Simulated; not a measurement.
`[Cl][In]([Cl])[Cl]` + `CSB(C)Br` → `C[S][In]([Cl])[Cl]` + `CB(Cl)Br`  (redistribution)

Program: an electronic-structure code. Geometries: PBE0-D4/def2-TZVP. ΔE: electronic, gas phase. CBS: MP2 limit from def2 TZ/QZ plus the TZ coupled-cluster correction, frozen cores. def2 core potentials past Kr. For Br, In outer-core shells are correlated without core-valence functions, which leaves a few kJ/mol of doubt a bond. Scalar relativity is left out up to krypton. One conformer a species, not always the lowest.

`[Cl][In]([Cl])[Cl]`:

```xyz
4

Cl    0.873    2.050    0.539
In    0.000    0.000    0.001
Cl   -2.242   -0.214   -0.430
Cl    1.369   -1.836   -0.110
```

`CSB(C)Br`:

Z-matrix (Å, degrees):
```
C
S 1 1.804
H 1 1.088 2 110.5
H 1 1.089 2 106.7 3 -119.2
H 1 1.088 2 110.5 3 121.6
B 2 1.773 1 106.7 3 -60.7
Br 6 1.932 2 121.4 1 0.0
C 6 1.558 2 119.5 1 -179.9
H 8 1.095 6 110.1 2 -121.9
H 8 1.095 6 110.1 2 121.3
H 8 1.092 6 113.2 2 -0.2
```

`C[S][In]([Cl])[Cl]`:

Cartesian coordinates in Å:
```
C 0.239 1.183 -0.916
S 1.278 0.490 0.410
In -0.064 -1.296 1.136
Cl -2.105 -1.655 0.098
Cl 0.496 -2.751 2.833
H -0.718 1.533 -0.534
H 0.796 2.033 -1.309
H 0.078 0.463 -1.717
```

`CB(Cl)Br`:

```xyz
7

C    -0.110   -0.761   -0.014
B     0.045    0.782   -0.031
Cl   -1.128    1.831   -0.784
Br    1.567    1.602    0.802
H    -0.999   -1.108   -0.540
H     0.775   -1.231   -0.454
H    -0.149   -1.115    1.022
```

```csv
species,MP2/def2-QZVPP energy (Eh)
`[Cl][In]([Cl])[Cl]`,-1569.03630
`CSB(C)Br`,-3075.32409
`C[S][In]([Cl])[Cl]`,-1546.85229
`CB(Cl)Br`,-3097.49968
```

Question: Work out ΔE.

Answer: ΔE = (-1546.85229) + (-3097.49968) − (-1569.03630) − (-3075.32409) = 0.00842 Eh = +0.23 eV. CCSD(T)/CBS gives +0.24 eV.

Largest T1 diagnostic among the species: 0.013.

In def2-TZVPP, CCSD(T) changes the Hartree–Fock value by −0.06 eV (the triples alone add −0.00 eV) and MP2 changes it by −0.07 eV. From PBE to PBE0 (25 % exact exchange), in def2-TZVPP and without D4, ΔE moves by +0.03 eV.

Wall-clock times of runs on species here (4 to 11 atoms): PBE0-D4/def2-TZVPP single point (4 runs), 1.9 to 4.9 s each; MP2/def2-QZVPP single point (3 runs), 6.5 to 23 s each; PBE0-D4/def2-TZVP relaxation (4 runs), 9 to 99 s each; PBE0-D4/def2-TZVP vibrational analysis (3 runs), 45 s to 3.1 min each. They ran on 2 to 4 threads of Arm Neoverse V2 (where recorded). Some hosts were shared with other jobs. The program was a development build.
